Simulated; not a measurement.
Species: Po2+. Configuration: [Xe] 4f14 5d9.5 6s2 6p2 7p0.5 (fractional occupations, a model configuration). All-electron calculation, Dirac Kohn-Sham, exchange-only B88, spin-unpolarised, spherical densities, point nucleus; open shells fill j = l - 1/2 first. Program: a radial shooting solver on a logarithmic mesh with Libxc functionals.

Normalised radial functions P(r) = r R(r) (large component), r in bohr:

r            6s1/2    6p3/2
0.0009743   0.0410   0.0006
0.001353    0.0511   0.0012
0.001863    0.0623   0.0021
0.002586    0.0747   0.0039
0.003561    0.0864   0.0069
0.004943    0.0952   0.0121
0.006862    0.0966   0.0207
0.00945     0.0850   0.0339
0.01312     0.0532   0.0538
0.01821    -0.0026   0.0794
0.02508    -0.0736   0.1048
0.03481    -0.1362   0.1174
0.04833    -0.1393   0.0930
0.06655    -0.0432   0.0152
0.09239     0.1258  -0.1005
0.1272      0.2103  -0.1634
0.1766      0.0519  -0.0694
0.2452     -0.2378   0.1469
0.3376     -0.2441   0.2271
0.4687      0.1628  -0.0080
0.6507      0.4503  -0.3239
0.896       0.1229  -0.2887
1.244      -0.5393   0.1566
1.727      -0.8530   0.6177
2.378      -0.6493   0.7259
3.301      -0.2734   0.4885
4.546      -0.0624   0.1967
6.311      -0.0060   0.0406
8.76       -0.0002   0.0034
12.06      0.0000   0.0001
16.75      0.0000   0.0000

6s1/2: eigenvalue -35.380 eV, 5 radial nodes at r = 0.0180, 0.0728, 0.187, 0.419, 0.954 bohr, <r> = 1.95 bohr, 90 % of the charge inside 2.79 bohr. 6p3/2 (empty): eigenvalue -21.312 eV, 4 radial nodes at r = 0.0697, 0.197, 0.465, 1.13 bohr, <r> = 2.51 bohr, 90 % of the charge inside 3.64 bohr.

The calculation behind this took 0.19 s (wall time) on one thread (processor not recorded).
